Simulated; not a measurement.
Total energies of Mn(nacnacMe)2 (C₁₄H₂₆MnN₄) from the program at PBE-D4/def2-TZVP, gas phase (1 Eh = 27.2114 eV = 2625.5 kJ/mol). The reference geometry is relaxed at PBE-D4/def2-SVP.

| state | geometry | energy (Eh) |
| --- | --- | --- |
| charge 0 sextet | reference | -1918.32649 |
| charge 0 quartet | relaxed at PBE-D4/def2-SVP | -1918.32735 |
| free Mn atom (sextet) | – | -1150.72327 |
| free N atom (quartet) | – | -54.53214 |
| free C atom (triplet) | – | -37.79597 |
| free H atom (doublet) | – | -0.49962 |

Single mean-field runs in def2-TZVP are fitted with def2-universal-jkfit.

Question: Which of the charge 0 states is lowest, and how far above it are the others?

Answer: The quartet, but by less than the method's error, so the order isn't settled. sextet: -1918.32649 − (-1918.32735) = 0.00086 Eh = 2.3 kJ/mol.

Question: What is the binding energy per atom against free atoms?

Answer: Atoms: 1 × (-1150.72327) + 4 × (-54.53214) + 14 × (-37.79597) + 26 × (-0.49962) = -1910.98553 Eh. Binding: -1910.98553 − (-1918.32649) = 7.34096 Eh = 199.76 eV, or 4.44 eV for each of 45 atoms (no zero-point energy, no counterpoise term).

At PBE-D4/def2-TZVP the charge 0 quartet is spin-contaminated (final ⟨S²⟩ up to 3.88, 3.75 for a pure state).

Time and hardware: of two timed runs behind this (PBE-D4/def2-TZVP single point; inputs of 45 atoms), the shorter took 6 s of wall time and the longer 10 s, on one NVIDIA H100 GPU, with 2 threads of AMD EPYC 7R13. The hosts and some GPUs were shared, and the program was a development build.
